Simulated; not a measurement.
Consider the redistribution: `C[O][Ge][Cl]` + `CO[SiH](C#N)OC` → `C[O][Ge][O]C` + `CO[SiH](Cl)C#N`.

Computed with an electronic-structure code on PBE0-D4/def2-TZVP structures; ΔE is electronic, products minus reactants. CBS: MP2 limit from def2 TZ/QZ plus the TZ coupled-cluster correction, frozen cores. For Ge outer-core shells are correlated without core-valence functions, which leaves a few kJ/mol of doubt a bond. Scalar relativity is left out up to krypton. One conformer a species, not always the lowest.

```csv
species,CCSD(T)/CBS(def2) energy (Eh)
`C[O][Ge][Cl]`,-2650.97453
`CO[SiH](C#N)OC`,-612.56270
`C[O][Ge][O]C`,-2306.19530
`CO[SiH](Cl)C#N`,-957.32533
```

Question: Work out ΔE.

Answer: ΔE = (-2306.19530) + (-957.32533) − (-2650.97453) − (-612.56270) = 0.01660 Eh = +0.45 eV.

Largest T1 diagnostic among the species: 0.015.

In def2-TZVPP, CCSD(T) changes the Hartree–Fock value by −0.21 eV (the triples alone add −0.03 eV) and MP2 changes it by −0.24 eV. From PBE to PBE0 (25 % exact exchange), in def2-TZVPP and without D4, ΔE moves by +0.05 eV.

Wall times of runs on species here: PBE0-D4/def2-TZVP vibrational analysis (3 runs), 89 s to 3 min each. They ran on 2 to 4 threads of Arm Neoverse V1 (where recorded). Some shared hosts; development build.
